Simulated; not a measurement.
The numbers below are computed, except where a source is named.
Species: Bi V. Configuration: [Xe] 4f14 5d10 6s1. Code: a radial shooting solver on a logarithmic mesh with Libxc functionals. Model: scalar-relativistic Kohn-Sham, BLYP, spin-polarised, spherical densities, finite nucleus; open shells are filled with parallel spins first (spin-orbit coupling, left out, can overturn this in heavy ions); Fermi nuclear charge, rms radius 5.5211 fm.

Local quantities along the radius. ELF = 1/(1 + alpha^2) is the electron localisation function; alpha = (tau - tau_W)/tau_unif compares the Pauli kinetic energy density with that of the uniform gas (summed over spins); s = |grad rho|/(2 (3 pi^2)^(1/3) rho^(4/3)) is the reduced gradient. tau is taken from the large components.

r (bohr),ELF,alpha,s
0.00126,0.999,0.02411,0.8173
0.001681,0.999,0.02738,0.7288
0.002259,0.999,0.03266,0.6662
0.003014,0.998,0.04100,0.6294
0.004052,0.997,0.05573,0.6141
0.005447,0.993,0.08317,0.6213
0.007265,0.982,0.1371,0.6495
0.009768,0.936,0.2606,0.6961
0.01313,0.768,0.5500,0.7340
0.01752,0.461,1.081,0.6806
0.02355,0.335,1.408,0.4595
0.03166,0.512,0.9754,0.2875
0.04223,0.721,0.6221,0.3220
0.05678,0.686,0.6769,0.4438
0.07573,0.407,1.207,0.4439
0.1018,0.428,1.156,0.2262
0.1369,0.698,0.6583,0.2824
0.1826,0.566,0.8764,0.4747
0.2455,0.296,1.542,0.2754
0.33,0.653,0.7292,0.1976
0.4402,0.670,0.7015,0.4406
0.5918,0.339,1.395,0.5596
0.7956,0.498,1.005,0.3502
1.061,0.682,0.6828,0.5051
1.427,0.513,0.9745,0.8273
1.903,0.305,1.510,1.343
2.558,0.186,2.090,2.609
3.44,0.078,3.433,6.854
4.588,0.011,9.676,25.57

On this mesh the ELF has minima near r = 0.024, 0.088, 0.25, 0.68 bohr, which separate the shells, and maxima near 0.049 (0.74), 0.16 (0.70), 0.38 (0.72), 1.1 (0.68).

Timing: the run behind this took 0.37 s of wall time on one thread (processor not recorded).
